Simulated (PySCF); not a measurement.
Steps of a relaxation of [Nd(MeCN)]3+

[Nd(MeCN)]3+ (singlet in the valence; each metal's 4f electrons, 3 of them, lie in its core potential, out of spins and levels). PySCF 2.14.0, RKS PBE0, Nd lcecp-1-SVP with ECP49, N def2-SVP, C def2-SVP, H def2-SVP; non-relativistic Hamiltonian with scalar-relativistic core potentials where named; density fitting; no spin-orbit coupling. Origin of the start: template. Columns: position (Å) and force (eV/Å). Energies are counted from the last step; some of the 7 steps are shown. Forces carry noise of the integration grid, about 0.01 to 0.03 eV/Å.

Run from Python with OMP_NUM_THREADS=2. Where DIIS fails, smearing, a level shift and second-order steps follow.
It took 21 s on 2 threads of Arm Neoverse V1, on a shared host, from the converged density of the start.

```xyz
7
step 0  E = 0.796 eV
Nd    0.0000    0.0000   -0.8764     0.00    0.00    2.80
N     0.0000    0.0000    1.7061     0.00    0.00   -4.61
C     0.0000    0.0000    2.8661     0.00    0.00    3.13
C    -0.0001    0.0000    4.3261     0.00    0.00   -1.84
H    -1.0277    0.0000    4.6893    -0.64    0.00    0.18
H     0.5138   -0.8900    4.6894     0.32   -0.56    0.18
H     0.5138    0.8900    4.6894     0.32    0.56    0.18
```

```xyz
7
step 2  E = 0.044 eV
Nd    0.0000    0.0000   -0.5159     0.00    0.00   -0.62
N     0.0000    0.0000    1.6350     0.00    0.00    2.06
C     0.0000    0.0000    2.8403     0.00    0.00   -1.74
C    -0.0001    0.0000    4.2257     0.00    0.00    1.06
H    -1.0583    0.0000    4.6349     0.41    0.00   -0.25
H     0.5290   -0.9165    4.6349    -0.21    0.36   -0.25
H     0.5291    0.9165    4.6349    -0.21   -0.36   -0.25
```

```xyz
7
step 4  E = 0.000 eV
Nd    0.0000    0.0000   -0.5409     0.00    0.00    0.06
N     0.0000    0.0000    1.6565     0.00    0.00   -0.01
C     0.0000    0.0000    2.8449     0.00    0.00   -0.02
C    -0.0001    0.0000    4.2458     0.00    0.00    0.01
H    -1.0498    0.0000    4.6278     0.02    0.00   -0.01
H     0.5248   -0.9091    4.6278    -0.01    0.02   -0.01
H     0.5248    0.9091    4.6278    -0.01   -0.02   -0.01
```

Q: Where does the relaxation end?

A: It converges at step 6 in C3v:
```xyz
7
step 6  E = 0
Nd    0.0000    0.0000   -0.5369
N     0.0000    0.0000    1.6568
C     0.0000    0.0000    2.8450
C    -0.0001    0.0000    4.2454
H    -1.0493    0.0000    4.6265
H     0.5245   -0.9086    4.6265
H     0.5245    0.9086    4.6265
```

Q: How did the contacts change?

A: 
| contact | start (Å) | end (Å) |
| --- | --- | --- |
| Nd1–N2 (MeCN) | 2.583 | 2.194 |


An lcecp potential fixes the number of 4f electrons, so in runs with it no electron can move into or out of that shell.
